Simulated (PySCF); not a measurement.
Species: `S=C(C[SiH2]C#N)C=C`. The columns A, B, C and D hold Mulliken, IAO, Hirshfeld and ESP-fitted charges (e) of one PBE0/pcSseg-1 density (PySCF), in a shuffled order. Coordinates in Å (GFN2-xTB); the density's dipole moment is (-0.28, -0.10, 2.84) D.

```json
{"atom": "C1", "x": "-1.303", "y": "1.494", "z": "-0.407", "A": "-0.084", "B": "-0.377", "C": "-0.252", "D": "-0.051"}
{"atom": "C2", "x": "-1.416", "y": "0.236", "z": "-0.834", "A": "-0.068", "B": "+0.060", "C": "-0.153", "D": "-0.051"}
{"atom": "C3", "x": "-0.916", "y": "-0.943", "z": "-0.168", "A": "-0.374", "B": "+0.016", "C": "-0.035", "D": "+0.040"}
{"atom": "S4", "x": "-1.107", "y": "-2.405", "z": "-0.897", "A": "-0.056", "B": "-0.218", "C": "-0.115", "D": "-0.128"}
{"atom": "C5", "x": "-0.196", "y": "-0.851", "z": "1.120", "A": "-0.420", "B": "-0.228", "C": "-0.538", "D": "-0.153"}
{"atom": "Si6", "x": "1.691", "y": "-0.630", "z": "0.829", "A": "+0.736", "B": "+0.296", "C": "+0.780", "D": "+0.403"}
{"atom": "C7", "x": "1.919", "y": "1.001", "z": "-0.054", "A": "-0.197", "B": "+0.218", "C": "-0.158", "D": "-0.029"}
{"atom": "N8", "x": "2.071", "y": "2.001", "z": "-0.591", "A": "-0.199", "B": "-0.392", "C": "-0.189", "D": "-0.190"}
{"atom": "H9", "x": "-1.698", "y": "2.311", "z": "-0.984", "A": "+0.143", "B": "+0.198", "C": "+0.173", "D": "+0.065"}
{"atom": "H10", "x": "-0.809", "y": "1.763", "z": "0.511", "A": "+0.132", "B": "+0.178", "C": "+0.153", "D": "+0.050"}
{"atom": "H11", "x": "-1.922", "y": "0.034", "z": "-1.769", "A": "+0.113", "B": "+0.065", "C": "+0.170", "D": "+0.047"}
{"atom": "H12", "x": "-0.576", "y": "-0.034", "z": "1.735", "A": "+0.170", "B": "+0.121", "C": "+0.161", "D": "+0.051"}
{"atom": "H13", "x": "-0.322", "y": "-1.783", "z": "1.672", "A": "+0.183", "B": "+0.119", "C": "+0.184", "D": "+0.052"}
{"atom": "H14", "x": "2.220", "y": "-1.673", "z": "-0.044", "A": "-0.026", "B": "-0.011", "C": "-0.084", "D": "-0.051"}
{"atom": "H15", "x": "2.360", "y": "-0.515", "z": "2.125", "A": "-0.052", "B": "-0.045", "C": "-0.097", "D": "-0.055"}
```

Problem. Which column most likely holds the ESP-fitted charges?

Solution. B. Σ q r misses the density's dipole by 0.11 D (B), 1.05 D (D), 1.15 D (C), 1.54 D (A). Charges fitted to the outside potential are the only set here that is tied to the molecule's multipoles.

Problem. And the Hirshfeld charges?

Solution. D. The mean sizes are 0.094 e (D), 0.170 e (B), 0.197 e (A), 0.216 e (C), and Hirshfeld charges are commonly the smallest of these schemes.

As computed, A = Mulliken, B = ESP-fitted, C = IAO, D = Hirshfeld. Hydrogens on carbon: Mulliken +0.11 to +0.18, ESP-fitted +0.07 to +0.20, IAO +0.15 to +0.18, Hirshfeld +0.05 to +0.07 e.

The ESP scheme is a least-squares fit of atom-centred charges to the potential on four shells outside the van der Waals surface, with the total charge fixed. The Hirshfeld scheme divides the density at each point in proportion to the densities of the neutral, spherically averaged free atoms.

Isolated species at its GFN2-xTB geometry (one conformer only).

The values belong to the conformer `[CH2:1]=[CH:2][C:3](=[S:4])[CH2:5][SiH2:6][C:7]#[N:8]`: C1–C2–C3–S4 -177°, C2–C3–C5–Si6 -89°, C3–C5–Si6–C7 63°.

Time and hardware: the PBE0/pcSseg-1 NMR shielding run behind this (15 atoms in its input) needed 44 s of wall time on one thread of Arm Neoverse N1, with a peak memory of 0.84 GiB. The host was shared with other jobs.
